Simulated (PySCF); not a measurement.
HBCl, charge +1, singlet, at a GFN2-xTB geometry (a state made from the parent by changing its charge); HF/6-31G run with PySCF.

Input for PySCF:
```python
from pyscf import gto, scf

mol = gto.M(
    atom='''
B    -0.00000000   -0.00000000   -1.06806597
Cl    0.00000000    0.00000000    0.44524711
H    -0.00000000   -0.00000000   -2.22887109
''',
    basis='6-31g',
    charge=1,
    verbose=4,
    symmetry=True,
)

mf = scf.RHF(mol)
mf.kernel()
mf.analyze()
```

It wrote (shortened):

```
PySCF version 2.14.0

[INPUT] verbose = 4
[INPUT] num. atoms = 3
[INPUT] num. electrons = 22
[INPUT] charge = 1
[INPUT] spin (= nelec alpha-beta = 2S) = 0
[INPUT] symmetry True subgroup None
[INPUT] Mole.unit = angstrom
[INPUT] Symbol           X                Y                Z      unit          X                Y                Z       unit  Magmom
[INPUT]  1 B      0.000000000000   0.000000000000  -1.068065970000 AA    0.000000000000   0.000000000000  -2.018352166268 Bohr   0.0
[INPUT]  2 Cl     0.000000000000   0.000000000000   0.445247110000 AA    0.000000000000   0.000000000000   0.841395095654 Bohr   0.0
[INPUT]  3 H      0.000000000000   0.000000000000  -2.228871090000 AA    0.000000000000   0.000000000000  -4.211955927061 Bohr   0.0

nuclear repulsion = 35.3663648759951
point group symmetry = Coov
symmetry origin: [ 0.00000000e+00  0.00000000e+00 -5.75134047e-09]
symmetry axis x: [1. 0. 0.]
symmetry axis y: [0. 1. 0.]
symmetry axis z: [0. 0. 1.]
num. orbitals of irrep A1 = 14
num. orbitals of irrep E1x = 5
num. orbitals of irrep E1y = 5
number of shells = 14
number of NR pGTOs = 72
number of NR cGTOs = 24
basis = 6-31g
ecp = {}

******** <class 'pyscf.scf.hf_symm.SymAdaptedRHF'> ********
method = SymAdaptedRHF
initial guess = minao
damping factor = 0
level_shift factor = 0
DIIS = <class 'pyscf.scf.diis.CDIIS'>
diis_start_cycle = 1
diis_space = 8
diis_damp = 0
SCF conv_tol = 1e-09
SCF conv_tol_grad = None
SCF max_cycles = 50
direct_scf = True
direct_scf_tol = 1e-13
Freeze 0 electrons in irreps []
    22 free electrons in irreps A1 E1x E1y
Set gradient conv threshold to 3.16228e-05
Initial guess from minao.
init E= -485.121267788554
HOMO (A1) = -0.511421901541273  LUMO (E1y) = 0.0464822396890417  gap/eV = 15.18134
cycle= 1 E= -484.305452782973  delta_E= 0.816  |g|= 0.401  |ddm|= 1.59
HOMO (E1y) = -0.838881010678797  LUMO (E1y) = -0.267242345575006  gap/eV = 15.55508
cycle= 2 E= -484.368455465146  delta_E= -0.063  |g|= 0.131  |ddm|= 0.91
HOMO (E1y) = -0.837020916913887  LUMO (E1y) = -0.197181192733916  gap/eV = 17.41093
cycle= 3 E= -484.373906337645  delta_E= -0.00545  |g|= 0.0365  |ddm|= 0.184
HOMO (E1y) = -0.820734951606247  LUMO (E1y) = -0.192491983189166  gap/eV = 17.09536
cycle= 4 E= -484.374331512865  delta_E= -0.000425  |g|= 0.00527  |ddm|= 0.084
HOMO (E1y) = -0.822507271962103  LUMO (E1y) = -0.193478837955692  gap/eV = 17.11674
cycle= 5 E= -484.374346820161  delta_E= -1.53e-05  |g|= 0.000598  |ddm|= 0.0162
HOMO (E1y) = -0.822537325608755  LUMO (E1y) = -0.193618225066029  gap/eV = 17.11376
cycle= 6 E= -484.37434702838  delta_E= -2.08e-07  |g|= 0.00013  |ddm|= 0.00142
HOMO (E1y) = -0.822517716980394  LUMO (E1y) = -0.193616364793333  gap/eV = 17.11328
cycle= 7 E= -484.374347038798  delta_E= -1.04e-08  |g|= 2.72e-05  |ddm|= 0.000368
HOMO (E1y) = -0.822516503836527  LUMO (E1y) = -0.193618555213436  gap/eV = 17.11318
cycle= 8 E= -484.374347039376  delta_E= -5.78e-10  |g|= 1.92e-06  |ddm|= 0.000142
HOMO (E1y) = -0.822516377502751  LUMO (E1y) = -0.193618543284167  gap/eV = 17.11318
Extra cycle  E= -484.374347039378  delta_E= -1.36e-12  |g|= 6.05e-07  |ddm|= 4.87e-06
converged SCF energy = -484.374347039378
**** SCF Summaries ****
Total Energy =                        -484.374347039377540
Nuclear Repulsion Energy =              35.366364875995117
One-electron Energy =                 -730.850342384388341
Two-electron Energy =                  211.109630469015627
Two-electron Coulomb Energy =          242.655254343802341
DFT Exchange-Correlation Energy =      -31.545623874786713
HOMO-LUMO gap [eV] =                    17.113181734063861
Wave-function symmetry id = 0
occupancy for each irrep:     A1  E1x  E1y
                               7    2    2
**** MO energy ****
MO #1 (A1 #1), energy= -105.166620935199 occ= 2
MO #2 (A1 #2), energy= -10.9147078260335 occ= 2
MO #3 (A1 #3), energy= -8.38272901323673 occ= 2
MO #4 (E1x #1), energy= -8.37748840965626 occ= 2
MO #5 (E1y #1), energy= -8.37748840965626 occ= 2
MO #6 (A1 #4), energy= -8.04952736311817 occ= 2
MO #7 (A1 #5), energy= -1.517120980614 occ= 2
MO #8 (A1 #6), energy= -0.977845640917674 occ= 2
MO #9 (A1 #7), energy= -0.906976943891525 occ= 2
MO #10 (E1x #2), energy= -0.822516377502751 occ= 2
MO #11 (E1y #2), energy= -0.822516377502751 occ= 2
MO #12 (E1x #3), energy= -0.193618543284167 occ= 0
MO #13 (E1y #3), energy= -0.193618543284167 occ= 0
MO #14 (A1 #8), energy= -0.0393224357642987 occ= 0
MO #15 (A1 #9), energy= 0.174465328038814 occ= 0
MO #16 (A1 #10), energy= 0.241908316794783 occ= 0
MO #17 (E1x #4), energy= 0.298513801560103 occ= 0
MO #18 (E1y #4), energy= 0.298513801560103 occ= 0
MO #19 (A1 #11), energy= 0.306649307037021 occ= 0
 ** Mulliken pop on meta-lowdin orthogonal AOs  **
 ** Mulliken pop  **
pop of  0 B 1s            1.99992
pop of  0 B 2s            0.92377
pop of  0 B 3s            0.02436
pop of  0 B 2px           0.30001
pop of  0 B 2py           0.30001
pop of  0 B 2pz           1.01892
pop of  0 B 3px           0.00504
pop of  0 B 3py           0.00504
pop of  0 B 3pz           0.03362
pop of  1 Cl 1s           2.00000
pop of  1 Cl 2s           1.99997
pop of  1 Cl 3s           1.71485
pop of  1 Cl 4s           0.01219
pop of  1 Cl 2px          2.00000
pop of  1 Cl 2py          2.00000
pop of  1 Cl 2pz          1.99999
pop of  1 Cl 3px          1.68881
pop of  1 Cl 3py          1.68881
pop of  1 Cl 3pz          1.41604
pop of  1 Cl 4px          0.00613
pop of  1 Cl 4py          0.00613
pop of  1 Cl 4pz          0.02352
pop of  2 H 1s            0.81566
pop of  2 H 2s            0.01718
 ** Mulliken atomic charges  **
charge of    0B =      0.38929
charge of    1Cl =      0.44355
charge of    2H =      0.16716

WARN: System has nonzero charge 1; the dipole moment is origin-dependent.
Location of origin: [0. 0. 0.]

Dipole moment(X, Y, Z, Debye):  0.00000,  0.00000, -3.85958
```
